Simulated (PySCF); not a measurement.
I3Ti (SMILES [I][Ti]([I])[I]), doublet, geometry from GFN2-xTB (such geometries of metal compounds can be far from the true shape) (the multiplicity is a formal guess) (all electrons, no relativity).

Input for PySCF:
```python
from pyscf import gto, scf

mol = gto.Mole()
mol.atom = '''
    Ti   -0.26398825    0.29094200    0.54074495
    I    -1.96538900   -1.56820713   -0.23004499
    I     0.02545701    2.17943500   -1.27450510
    I     2.04951202   -0.73199625    1.28008992
'''
mol.basis = 'sto-3g'
mol.spin = 1
mol.verbose = 3
mol.build()

mf = scf.UHF(mol)
mf.kernel()
mf.analyze()
```

What does this run give for the total energy, dipole moment, number of basis functions, <S^2>?


```yaml
total_energy: -21392.0932 Eh
dipole_moment: 2.45 D
number_of_basis_functions: 99
"<S^2>": 0.757
```

These values belong to the state on which the SCF converged, which isn't shown to be the lowest.
